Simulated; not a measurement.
Results of a calculation; reference values are marked as such.
How relativity changes the ionisation of the bohrium ion Bh3+ ([Rn] 5f14 6d4) to Bh4+ ([Rn] 5f14 6d3). Spin-unpolarised spherical Kohn-Sham, BLYP, point nucleus unless stated (finite: rms radius 5.9733 fm), a radial shooting solver on a logarithmic mesh with Libxc functionals. A level marked "c x" has the speed of light scaled by that factor and shares open shells by 2j + 1; other Dirac levels either fill j = l - 1/2 first or share by 2j + 1.

| level | E(Bh3+) (hartree) | E(Bh4+) (hartree) | IE (eV) | HOMO | <r> HOMO (bohr) |
|---|---|---|---|---|---|
| non-rel. | -36738.5836 | -36737.1892 | 37.944 | 6d | 1.861 |
| scalar-rel. | -41568.7758 | -41567.4384 | 36.394 | 6d | 1.910 |
| scalar-rel., finite nucleus | -41479.3485 | -41478.0107 | 36.402 | 6d | 1.910 |
| Dirac, 2j+1 shares | -41885.0121 | -41883.6763 | 36.348 | 6d5/2 | 1.960 |
| Dirac, low j first | -41885.1971 | -41883.8311 | 37.170 | 6d3/2 | 1.869 |
| Dirac, 2j+1 shares, finite nucleus | -41792.3002 | -41790.9641 | 36.358 | 6d5/2 | 1.959 |
| Dirac, c x 1.25 | -39520.3232 | -39518.9679 | 36.881 | 6d5/2 | 1.921 |
| Dirac, c x 2 | -37685.1871 | -37683.8083 | 37.518 | 6d5/2 | 1.883 |

NIST Atomic Spectra Database: 37.3 eV (semi-empirical). The relativistic part of the total energy of Bh3+ is -5054 hartree (Dirac, 2j+1 shares, finite nucleus), 14 % of the non-relativistic value. Spin polarisation and multiplet splitting of open shells are left out at every level.

Beside tabulated values, note that relativity, absent from the non-relativistic runs, is large for the heavy elements, and spin-unpolarised runs miss the spin-polarisation part of the exchange energy of open shells, and scalar-relativistic runs lack spin-orbit coupling.

Time and hardware: 16 timed runs behind this needed 0.1 to 0.18 s of wall time each (median 0.17 s), on one thread (processor not recorded).
